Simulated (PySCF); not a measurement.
Atoms are numbered as in `[CH3:1][O:2][C:3](=[O:4])[C@@H:5]1[CH:6]=[CH:7][CH2:8]1`. Hydrogens are named by the atom that carries them. Ha(C8) is cis to C3 on the ring; Hb(C8) is trans to C3 on the ring.

- coordinates at the GFN2-xTB level
- GIAO PBE0/pcSseg-1 shieldings
- code: PySCF 2.14.0 with density-fitted response routines
- relativity neglected, equivalent nuclei averaged, no solvent, single conformer

δ = σ(ref) − σ, references computed at the same level: $^{13}$C vs TMS.

Do the $^{13}$C shifts follow the atomic charges (in e)? Tabulate both.

Answers


```
atoms  hybridisation  δ (ppm)  σ para (ppm)  Hirshfeld    IAO  Mulliken  ESP-fitted
   C3            sp2    180.3          -246      +0.21  +0.52     +0.55       +0.73
   C7            sp2    150.6          -220      -0.04  -0.14     -0.13       -0.12
   C6            sp2    144.7          -209      -0.05  -0.15     -0.05       -0.20
   C1            sp3     54.0          -110      -0.04  -0.21     -0.03       -0.17
   C5            sp3     49.1          -109      -0.04  -0.16     -0.35       -0.18
   C8            sp3     34.6           -98      -0.07  -0.26     -0.07       -0.06
```

Correlation coefficients of δ with charge over these carbons: Hirshfeld +0.64, IAO +0.69, Mulliken +0.62, ESP-fitted +0.56; with the paramagnetic shielding -1.00. With so few points, grouped by hybridisation, these coefficients are fragile. Charge is one influence among several: hybridisation and low-lying excitations act through the paramagnetic term.

Shifts are as computed. Against solution values, carbons near 30 ppm lie about +3 ppm off and those near 130 ppm about +5 ppm. Of 1211 compounds with measured shifts, 218 miss one by over three times the rms of a fit or turn the order of signals round; such compounds aren't used in these exercises.

The PBE0/pcSseg-1 NMR shielding run behind this (16 atoms in its input) needed 39 s of wall time on one thread (processor not recorded).
